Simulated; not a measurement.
Values are calculated unless marked as measured or tabulated.
Neutral holmium, configuration [Kr] 4d10 4f11 5p6 6s2 6p2 (not the ground configuration). Level of theory: Dirac Kohn-Sham, LDA (Slater exchange, Perdew-Wang correlation), spin-unpolarised, spherical densities, point nucleus; open shells fill j = l - 1/2 first (a radial shooting solver on a logarithmic mesh with Libxc functionals).

Spin-orbit splittings of the eigenvalues, e(l+1/2) - e(l-1/2), with zeta = 2 splitting/(2l+1) and mean radii in bohr:

shell,occ.,splitting (eV),zeta (eV),<r> j=l-1/2,<r> j=l+1/2
2p,6,856.1,570.7,0.07292,0.08009
3p,6,178.8,119.2,0.2193,0.2328
3d,10,39.10,15.64,0.2054,0.2096
4p,6,40.18,26.79,0.5291,0.5605
4d,10,7.283,2.913,0.5910,0.6021
4f,11,1.016,0.2904,0.7933,0.8061
5p,6,5.675,3.784,1.384,1.477
5d,0,0.4967,0.1987,2.158,2.213
6p,2,0.5315,0.3543,4.195,4.507

Cost: the run behind this needed 0.22 s on one thread of Intel Xeon Platinum 8488C. The host was shared with other jobs.
